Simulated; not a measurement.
The numbers below are computed, except where a source is named.
Coulomb parameter of the 5f shell of the nobelium ion No+ in the model configuration [Rn] 5f12 7s1 7p2, as a second difference U = [E(n + 0.5) + E(n - 0.5) - 2 E(n)] / (0.5)^2 with all orbitals relaxed. "Bare": the charge of the atom changes with n. "Screened": the 7p shell takes up the change at fixed total charge, which measures U(5f,5f) + U(7p,7p) - 2 U(5f,7p). Code: a radial shooting solver on a logarithmic mesh with Libxc functionals. Model: Dirac Kohn-Sham, LDA (Slater exchange, Perdew-Wang correlation), spin-unpolarised, spherical densities, point nucleus; open shells are shared between the two j in proportion to 2j + 1. Estimate both.

Answer. U(bare) = 14.855 eV, U(screened by 7p) = 7.107 eV, against the Slater integral F0(5f,5f) = 24.787 eV with frozen orbitals.

Run times: 5 timed runs behind this took 0.24 to 0.26 s of wall time each (median 0.26 s), on one thread (processor not recorded).
